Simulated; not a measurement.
Consider the ligand exchange at a B–N bond: `BNCC` + `N=CO` → `BN=CO` + `CCN`.

Computed with an electronic-structure code on PBE0-D4/def2-TZVP structures; ΔE is electronic, products minus reactants. CCSD(T)/CBS is the MP2 limit (def2-TZVPP, def2-QZVPP) plus CCSD(T) − MP2 in def2-TZVPP, frozen cores. This one scheme is used for every species. Functionals use def2-TZVPP. B3LYP here is the variant with VWN-RPA as its local correlation; programs differ in this. Each species was taken in one conformer, which may not be the lowest.

`BNCC`:

Cartesian coordinates in Å:
```
B -1.757 -0.704 -0.671
N -0.871 0.257 -0.221
C 0.225 0.069 0.706
C 1.577 0.354 0.078
H -2.606 -0.387 -1.454
H -1.651 -1.826 -0.265
H -0.950 1.203 -0.566
H 0.180 -0.964 1.057
H 0.083 0.712 1.583
H 1.634 1.384 -0.285
H 2.379 0.214 0.806
H 1.757 -0.312 -0.769
```

`N=CO`:

Z-matrix (Å, degrees):
```
C
O 1 1.336
N 1 1.258 2 122.1
H 1 1.092 2 110.5 3 -180.0
H 2 0.968 1 106.6 3 -0.0
H 3 1.014 1 111.3 2 180.0
```

`BN=CO`:

Cartesian coordinates in Å:
```
B 0.423 -1.298 -0.728
N 0.155 -0.058 -0.235
C -0.068 1.085 0.183
O -0.788 1.387 1.278
H 1.404 -1.877 -0.354
H -0.332 -1.790 -1.519
H 0.301 1.991 -0.297
H -1.094 0.560 1.672
```

`CCN`:

Z-matrix (Å, degrees):
```
C
C 1 1.521
H 1 1.094 2 110.9
H 1 1.094 2 111.5 3 120.1
H 1 1.094 2 110.9 3 -119.7
N 2 1.454 1 115.8 3 59.8
H 2 1.095 1 109.6 3 -178.0
H 2 1.095 1 109.6 3 -62.3
H 6 1.013 2 110.3 1 -58.7
H 6 1.013 2 110.3 1 58.7
```

(1) Is it downhill or uphill in electronic energy at CCSD(T)/CBS, and by how much? (An estimate is asked.)

(2) What do these levels give: r2SCAN-D4, BHLYP-D4, B2PLYP, PBE-QIDH, revPBE, B3LYP, r2SCANh, HF/def2-SVP, CCSD(T)/def2-TZVPP, HF/def2-QZVPP, SCS-MP2/def2-QZVPP, MP2/CBS(def2)? (Best estimate.)

Largest T1 diagnostic among the species: 0.015.

## Answers

(1) The calculation gave: Uphill: ΔE = +53.8 kJ/mol.

(2) The program gave: r2SCAN-D4 44.0, BHLYP-D4 49.6, B2PLYP 48.4, PBE-QIDH 51.4, revPBE 39.0, B3LYP 43.0, r2SCANh 45.0, HF/def2-SVP 51.1, CCSD(T)/def2-TZVPP 54.9, HF/def2-QZVPP 54.6, SCS-MP2/def2-QZVPP 54.3, MP2/CBS(def2) 53.1 kJ/mol.

From PBE to PBE0 (25 % exact exchange), in def2-TZVPP and without D4, ΔE moves by +4.8 kJ/mol. Leaving LDA and LC-ωPBE aside and taking each functional with its dispersion term where it has one, the values, not all of them listed here, spread over 10.6 kJ/mol, from PBE-D4 to ωB97X-V.

Wall-clock times of runs on species here (6 to 12 atoms): LC-wPBE/def2-TZVPP single point (2 runs), 0.9 to 3.3 s each; BHLYP-D4/def2-TZVPP single point (4 runs), 0.9 to 3.6 s each; CCSD(T)/def2-SVP single point (4 runs), 0.55 to 5 s each; PBE0-D4/def2-TZVP relaxation (4 runs), 7.5 to 36 s each; CCSD(T)/def2-TZVPP single point (4 runs), 8 s to 2.4 min each; CCSD(T)/def2-QZVPP single point, 9.2 min. They ran on 2 threads of Arm Neoverse N1 or Arm Neoverse V2 (where recorded). Some hosts were shared, so the times are rough. The program was a development build.
